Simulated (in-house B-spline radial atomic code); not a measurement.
Settings and results of a run for Bk23+. Level of theory: scalar-relativistic (X2C) M06-L, spin-polarised, spherical fractional occupations, Fermi nucleus of rms radius 5.81532 fm; calculated with a radial B-spline atomic code at the basis-set limit.

Command:
```bash
python run_scf.py task.json out
```
Settings (nuclear radius in fm, mass in u):
```
Z                97
configuration    [Xe] 4f14 5d6
hamiltonian      x2c
method           m06l
spin_polarised   True
nucleus          fermi
rms_radius       5.81532
atomic_mass      247.07031
speed_of_light   137.035999084
```

Output (hartree, bohr):
```
 radial grid: 61 intervals, B-splines of order 8, outer radius 6.1181 bohr

 iter        energy (Eh)    residual
    1      -31896.133420    4.14e-01
    2      -31896.163468    4.46e-02
    3      -31896.180128    7.99e-03
    4      -31896.180235    2.70e-03
    5      -31896.180330    7.58e-04
    6      -31896.180331    5.20e-04
    7      -31896.180333    2.06e-04
    8      -31896.180333    8.63e-05
    9      -31896.180332    3.40e-04
   10      -31896.180333    8.53e-05
   11      -31896.180333    2.40e-04
   12      -31896.180332    3.02e-04
   13      -31896.180333    1.71e-04
   14      -31896.180333    1.02e-04
   15      -31896.180333    2.22e-05
   16      -31896.180333    1.02e-06
   17      -31896.180333    1.53e-06
   18      -31896.180333    3.15e-07

 total energy                    -31896.18033
 kinetic                           40321.5865
 electron-nucleus                 -82000.3108
 Hartree                           10296.4731
 exchange-correlation               -513.9291

 orbital      occ     eigenvalue          <r>       <r^2>       <1/r>       r_max
 1s up      1.000     -4854.3177    0.0116255 0.000197592     159.026    0.006254
 1s down    1.000     -4854.3169    0.0116255 0.000197591     159.026    0.006254
 2s up      1.000      -944.3646    0.0517347  0.00324951     38.4349     0.04418
 2s down    1.000      -944.2996    0.0517331  0.00324934     38.4368     0.04418
 2p up      3.000      -780.4253    0.0490628   0.0029725     26.6399     0.03763
 2p down    3.000      -780.3702    0.0490608  0.00297228      26.641     0.03763
 3s up      1.000      -258.3344     0.135535   0.0212013     13.4352      0.1263
 3s down    1.000      -258.3124      0.13553   0.0211987     13.4346      0.1263
 3p up      3.000      -212.9620     0.140405   0.0230108     10.3626      0.1295
 3p down    3.000      -212.9355     0.140394   0.0230064     10.3628      0.1295
 3d up      5.000      -173.5508     0.129326   0.0195507     9.25894      0.1067
 3d down    5.000      -173.5006     0.129329   0.0195508      9.2584      0.1068
 4s up      1.000       -82.7925     0.292509   0.0967122     5.63676      0.2804
 4s down    1.000       -82.7564     0.292687    0.096808     5.62964      0.2805
 4p up      3.000       -67.7757     0.315123    0.112906     4.58854      0.3002
 4p down    3.000       -67.7541     0.315211     0.11292     4.58419      0.3004
 4d up      5.000       -52.8033     0.327295    0.123201      4.0625       0.304
 4d down    5.000       -52.7704     0.327225    0.123063     4.06077      0.3042
 5s up      1.000       -33.2459      0.58626    0.382677     2.55418      0.5699
 5s down    1.000       -32.9070     0.583387    0.379442     2.57862      0.5665
 5p up      3.000       -28.1946     0.642504    0.460476     2.16093      0.6244
 5p down    3.000       -27.8160     0.641521    0.459715     2.17036      0.6215
 4f up      7.000       -37.9606     0.317623    0.117073      3.7114       0.261
 4f down    7.000       -37.9144     0.317316    0.116722     3.71247      0.2611
 5d up      5.000       -22.6945     0.706342     0.55976     1.89468      0.6814
 5d down    1.000       -22.3411     0.708885    0.564476     1.89004      0.6807

 Slater integrals (Eh)
   F0(5p up,5p up)               1.394551
   F2(5p up,5p up)               0.755239
   F0(5p up,5p down)             1.395572
   F2(5p up,5p down)             0.754382
   F0(5p up,5d up)               1.325400
   F2(5p up,5d up)               0.704056
   G1(5p up,5d up)               0.883048
   G3(5p up,5d up)               0.564231
   F0(5p up,5d down)             1.322867
   F2(5p up,5d down)             0.701520
   F0(5p down,5p down)           1.396606
   F2(5p down,5p down)           0.753547
   F0(5p down,5d up)             1.326172
   F2(5p down,5d up)             0.702851
   F0(5p down,5d down)           1.323637
   F2(5p down,5d down)           0.700324
   G1(5p down,5d down)           0.878689
   G3(5p down,5d down)           0.560135
   F0(5d up,5d up)               1.268477
   F2(5d up,5d up)               0.677371
   F4(5d up,5d up)               0.469008
   F0(5d up,5d down)             1.266224
   F2(5d up,5d down)             0.675257
   F4(5d up,5d down)             0.467120
   (list cut)
```

Time taken, with all properties: 1.3 s on 1 thread of Arm Neoverse N1, with other jobs on the host.

One-electron X2C: radii and densities carry no picture-change correction, so inner-shell <1/r> comes out high (for 1s by about 2 % at Z = 33, 5 % at 54, 10 % at 75, 30 % at 118) and <r> low.
